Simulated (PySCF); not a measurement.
Isomers of C8H12, mass 108.094 u with the commonest isotopes. Computed with PBE0/pcSseg-1 in PySCF (dipole) on a GFN2-xTB geometry, gas phase. One conformer each, none proved a minimum here; rigid rotors.

Question: Order these by rotational constant A, smallest first.
A. `[CH3:1][CH2:2][C@H:3]1[CH:4]=[CH:5][C:6]([CH3:7])=[CH:8]1` with C1–C2–C3–C4 176°
B. `CC1=C[C@@H]2CC[C@H]1C2`
C. `CC1=C(C)CC=CC1` (1,2-dimethyl-1,4-cyclohexadiene)
D. `[CH2:1]=[C:2]=[CH:3][C@@H:4]([CH:5]=[CH2:6])[CH2:7][CH3:8]` with C2–C3–C4–C5 118°, C3–C4–C5–C6 -118°, C3–C4–C7–C8 65°

Answer: D (2114 MHz), C (2946 MHz), B (3608 MHz), A (4215 MHz).

Question: Order these by rotational constant B, smallest first.
A. 1,2-dimethyl-1,4-cyclohexadiene, `CC1=C(C)CC=CC1`
B. `CC1=C[C@@H]2CC[C@H]1C2`
C. `[CH3:1][CH2:2][C@H:3]1[CH:4]=[CH:5][C:6]([CH3:7])=[CH:8]1` with C1–C2–C3–C4 176°
D. `[CH2:1]=[C:2]=[CH:3][C@@H:4]([CH:5]=[CH2:6])[CH2:7][CH3:8]` with C2–C3–C4–C5 118°, C3–C4–C5–C6 -118°, C3–C4–C7–C8 65°

Answer: C (1337 MHz), D (1540 MHz), B (1992 MHz), A (2058 MHz).

Question: Order these by rotational constant C, largest first.
A. 1,2-dimethyl-1,4-cyclohexadiene (`CC1=C(C)CC=CC1`)
B. `CC1=C[C@@H]2CC[C@H]1C2`
C. `[CH3:1][CH2:2][C@H:3]1[CH:4]=[CH:5][C:6]([CH3:7])=[CH:8]1` with C1–C2–C3–C4 176°
D. `[CH2:1]=[C:2]=[CH:3][C@@H:4]([CH:5]=[CH2:6])[CH2:7][CH3:8]` with C2–C3–C4–C5 118°, C3–C4–C5–C6 -118°, C3–C4–C7–C8 65°

Answer: B (1833 MHz), A (1249 MHz), C (1084 MHz), D (986.4 MHz).

```json
{"SMILES": "C=C=C[C@@H](C=C)CC", "point group": "C1", "Ia (u·Å²)": "239.03", "Ib (u·Å²)": "328.08", "Ic (u·Å²)": "512.37", "κ": "-0.02", "μa (D)": "0.13", "μb (D)": "0.34", "μc (D)": "0.04"}
{"SMILES": "CC1=C(C)CC=CC1", "point group": "near C2v", "Ia (u·Å²)": "171.53", "Ib (u·Å²)": "245.57", "Ic (u·Å²)": "404.62", "κ": "-0.05", "μa (D)": "0.40", "μb (D)": "0.00", "μc (D)": "0.01"}
{"SMILES": "CC[C@H]1C=CC(C)=C1", "point group": "C1", "Ia (u·Å²)": "119.91", "Ib (u·Å²)": "377.91", "Ic (u·Å²)": "466.33", "κ": "-0.84", "μa (D)": "0.17", "μb (D)": "0.07", "μc (D)": "0.06"}
{"SMILES": "CC1=C[C@@H]2CC[C@H]1C2", "point group": "C1", "Ia (u·Å²)": "140.09", "Ib (u·Å²)": "253.67", "Ic (u·Å²)": "275.69", "κ": "-0.82", "μa (D)": "0.11", "μb (D)": "0.31", "μc (D)": "0.02"}
```

Time and hardware: 4 timed runs behind this (PBE0/pcSseg-1 NMR shielding; inputs of 20 atoms) needed 27 to 39 s of wall time each, on one thread of Arm Neoverse V1 or Arm Neoverse V2 (where recorded). Some hosts were shared with other jobs, which can slow a run.
